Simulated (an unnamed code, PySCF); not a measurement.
System: Si$_{2}$H$_{4}$, charge 0, multiplicity 3. 
Geometry from a B3LYP-D3(BJ)/def2-TZVP (unnamed code) optimisation:
```xyz
6

Si     0.0275     1.0386     0.7131
H     -0.3603     2.3524     0.1251
Si    -0.0015    -0.9169    -0.5492
H      0.9247    -0.8278    -1.7057
H     -1.3648    -1.2131    -1.0562
H      0.4361    -2.0152     0.3419
```
Charge 0, spin multiplicity 3.

Quantity: vertical ionisation energy (to the doublet state of charge +1; each state is the SCF solution reached for its spin), in eV. Cores are frozen in MP2, double hybrids, RPA and coupled cluster. Open shells: UHF or UKS. Spin-orbit coupling is left out. Non-relativistic. Basis-set limits of correlation are two-point, X^-3; Hartree-Fock from the larger set. The bracket is a focal-point correction in the basis named.

```tsv
level	program	vertical ionisation energy (eV)	minus last row
HF/def2-QZVPPD	unnamed code	7.41	-0.51
PBE/def2-TZVPD	unnamed code	7.84	-0.08
RI-MP2/aug-cc-pV(T+d)Z	unnamed code	7.86	-0.06
RI-MP2/aug-cc-pV(Q+d)Z	unnamed code	7.88	-0.04
SCS-MP2/def2-TZVPPD	unnamed code	7.70	-0.22
CCSD(T)/def2-TZVPPD	unnamed code	7.87	-0.05
RI-MP2/CBS(aug-cc-pV(T+d)Z,aug-cc-pV(Q+d)Z)+[CCSD(T)-MP2]/aug-cc-pV(T+d)Z	unnamed code	7.92	0.00
```

For comparison, minus the highest occupied orbital energy (PySCF): 4.82 eV at BP86/def2-TZVPD, 4.89 eV at TPSS/def2-TZVPD, 6.05 eV at MN15/def2-TZVPD.
